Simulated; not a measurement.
Candidate structures and what became of them. [Cl5Si2]+. Multiplicity 1 throughout.

Atoms are numbered as in this geometry, which each start damages in one way:

```xyz
7

Cl     2.0267    -2.0600     0.1403
Si     1.3057    -0.2429     0.0106
Cl     2.5919     1.2318    -0.0471
Si    -1.0790     0.1897    -0.0265
Cl    -1.7309    -0.3335     1.7855
Cl    -1.2696     2.1455    -0.3748
Cl    -1.8447    -0.9306    -1.4879
```
Charge +1, spin multiplicity 1.

Calculation: PBE0-D3(BJ)/def2-TZVP, restricted.

```tsv
	start	first stationary point	final structure	point group	ΔE (kcal/mol)
A	bond Si4-Cl5 stretched by 0.9 A	very flat minimum	same bonds	C1	0.0
B	positions of Si2 and Cl7 exchanged	very flat minimum	lost Si–Cl; formed Cl–Cl (bonds: 1 Cl–Cl, 4 Cl–Si, 1 Si–Si)	Cs	104.9
C	positions of Cl3 and Si4 exchanged	very flat minimum	lost Si–Cl, Si–Cl; formed Si–Cl, Cl–Cl (bonds: 1 Cl–Cl, 4 Cl–Si, 1 Si–Si); against B: sorted bond angles differing by up to 9°; Cl–Cl–Si–Cl torsions 60/174° against 57°	C1	105.4
D	all coordinates scaled by 0.88	very flat minimum	same bonds	C1	0.0
E	all coordinates scaled by 1.25	very flat minimum	same bonds	C1	0.0
F	bond Si4-Cl6 stretched by 0.9 A	very flat minimum	same bonds	C1	0.0
```

ΔE is the electronic energy of the final structure above the lowest one found. Bonds are judged by distance (1.2 times the sum of covalent radii, 1.32 for bridging hydrogen, 1.5 where pieces are held stiffly; atoms across a flat four-ring of two O, N, S or halogen bridges, and doubly bridged s-block atoms, are not joined). These are local relaxations, not a global search.
